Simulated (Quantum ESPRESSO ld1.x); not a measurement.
Values are calculated unless marked as measured or tabulated.
Q: Lr+, configuration [Rn] 5f14 7s1.5 7p0.5 (fractional occupations, a model configuration). Level of theory: scalar-relativistic Kohn-Sham, PBE, spin-unpolarised, spherical densities, point nucleus (ld1.x of Quantum ESPRESSO 7.5). Some entries of the table are withheld. Estimate them.

orbital  occ.  eigenvalue (eV)  r(max) (bohr)
1s          2          -154360         0.0065
2s          2         -30208.9          0.040
2p          6         -23835.7          0.036
3s          2         -7896.25          0.114
3p          6         -6173.78          0.121
3d         10         -4955.62          0.100
4s          2         -2144.93          0.254
4p          6         -1586.31          0.277
4d         10         -1121.97          0.280
4f         14              (1)          0.238
5s          2         -508.662          0.513
5p          6         -328.266          0.579
5d         10         -166.984          0.642
6s          2         -80.0790           1.07
6p          6         -38.7031           1.32
5f         14         -20.7025            (2)
7s        1.5         -12.0589           2.75
7p        0.5              (3)           3.85

A: 
(1) 4f eigenvalue (eV): -661.571
(2) 5f r(max) (bohr): 0.760
(3) 7p eigenvalue (eV): -6.4052

Timing: the run behind this needed 1.5 s of wall time on one thread (processor not recorded).
